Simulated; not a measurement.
Input (PBE0/def2-TZVPD):

Input:
```yaml
crystal:
  periodic: [false, false, false]
  atoms:
    - {symbol: C, position_ang: [-0.96798096, -1.14464249, -0.39569881]}
    - {symbol: C, position_ang: [0.21044488, -0.29318196, -0.04211909]}
    - {symbol: C, position_ang: [1.55264099, -0.94862034, -0.02363390]}
    - {symbol: C, position_ang: [0.05025823, 1.04512303, 0.25357996]}
    - {symbol: O, position_ang: [-1.00247187, 1.75129764, 0.28449531]}
    - {symbol: H, position_ang: [-1.11070197, -1.99527446, 0.29582404]}
    - {symbol: H, position_ang: [-1.87181333, -0.53147957, -0.36753207]}
    - {symbol: H, position_ang: [-0.89117574, -1.59364364, -1.40299560]}
    - {symbol: H, position_ang: [1.84388399, -1.38535606, -0.99883485]}
    - {symbol: H, position_ang: [2.32972068, -0.22466816, 0.24793753]}
    - {symbol: H, position_ang: [1.62471577, -1.78633187, 0.69721427]}
    - {symbol: H, position_ang: [1.02296678, 1.55430317, 0.49965522]}
basis:
  gaussian:
    orbitals: def2-TZVPD
hamiltonian:
  xc: {name: PBE0}
total_charge: -1
output: {forces: true}
```

Output:

```
WARN dft: RAYON_NUM_THREADS=4 ignored (pool sized by the plan → 4); use --threads N
Functional definition: PBE0
integrals: 0.15 GiB planned
1237 factors; their error is unknown
mean field: 1.64 GiB planned
mean field evaluation 1: about -6298.9502 eV, gradient 4.9e1 eV
mean field evaluation 2: about -6293.2363 eV, gradient 7.0e1 eV
mean field evaluation 4: about -6304.2875 eV, gradient 5.5e0 eV
mean field evaluation 8: about -6304.3409 eV, gradient 5.5e-1 eV
mean field evaluation 16: about -6304.3414 eV, gradient 8.3e-5 eV
mean field -6304.34136037 eV, -231.6802717576 hartree, gradient 2.9e-5 eV, S^2 0.000000; 0 other end points of the search recorded, 0 dependent functions left out
the calculation of the forces begins
reference -6304.34140403 eV, -231.6802733619 hartree; 20, 20 occupied and 231, 231 virtual orbitals, 1237 factors
Total energy: -6304.34140403 eV, -231.6802733619 hartree
Atom 0 at    -0.967981    -1.144642    -0.395699 Å, force     0.140741     0.062256     0.032905 eV/Å
Atom 1 at     0.210445    -0.293182    -0.042119 Å, force    -0.039507    -0.041762    -0.014978 eV/Å
Atom 2 at     1.552641    -0.948620    -0.023634 Å, force    -0.114528     0.047950    -0.003463 eV/Å
Atom 3 at     0.050258     1.045123     0.253580 Å, force    -0.047801    -0.049937    -0.017983 eV/Å
Atom 4 at    -1.002472     1.751298     0.284495 Å, force     0.113410    -0.094927    -0.007787 eV/Å
Atom 5 at    -1.110702    -1.995274     0.295824 Å, force     0.004347     0.003338     0.014254 eV/Å
Atom 6 at    -1.871813    -0.531480    -0.367532 Å, force    -0.038638     0.026648     0.001307 eV/Å
Atom 7 at    -0.891176    -1.593644    -1.402996 Å, force     0.007456     0.009026    -0.009806 eV/Å
Atom 8 at     1.843884    -1.385356    -0.998835 Å, force    -0.013429     0.011442    -0.005880 eV/Å
Atom 9 at     2.329721    -0.224668     0.247938 Å, force     0.017793     0.028475     0.009031 eV/Å
Atom 10 at     1.624716    -1.786332     0.697214 Å, force    -0.015079     0.008422     0.006892 eV/Å
Atom 11 at     1.022967     1.554303     0.499655 Å, force    -0.014766    -0.010930    -0.004492 eV/Å
Dipole moment:     0.440398    -0.754971    -0.121579 e Å
```
